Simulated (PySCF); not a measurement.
Cost against size for one kind of job: delta-SCF UKS SCAN, pcX-2 on the ionised atom, pcseg-1 elsewhere, non-relativistic (PySCF 2.14.0). Hardware: one thread of an Arm Neoverse V1, no GPU, on a shared host. The host was shared with other jobs, so the times are rough. Peak memory is the resident size of the whole Python process, interpreter and libraries included.

| species (SMILES) | atoms | electrons | basis functions | SCF cycles | core holes | wall time | peak memory |
| --- | --- | --- | --- | --- | --- | --- | --- |
| F[SiH2]SC[SiH3] | 12 | 66 | 159 | 115 | 8 | 40 s | 0.60 GiB |
| F[C@@H]1C[C@@H](F)[SiH2]1 | 12 | 56 | 160 | 78 | 5 | ? | ? |
| FC(F)[C@H]1C[SiH2]1 | 12 | 56 | 160 | 111 | 7 | 48 s | 0.55 GiB |
| C=C(B(F)F)B(Cl)Cl | 10 | 76 | 172 | 126 | 7 | 41 s | 0.64 GiB |
| [PH2][GeH2][CH2]CCl | 13 | 84 | 173 | 89 | 6 | 46 s | 0.61 GiB |

Task: Estimate the withheld figures.

Result: `F[C@@H]1C[C@@H](F)[SiH2]1`: 35 s, 0.51 GiB.
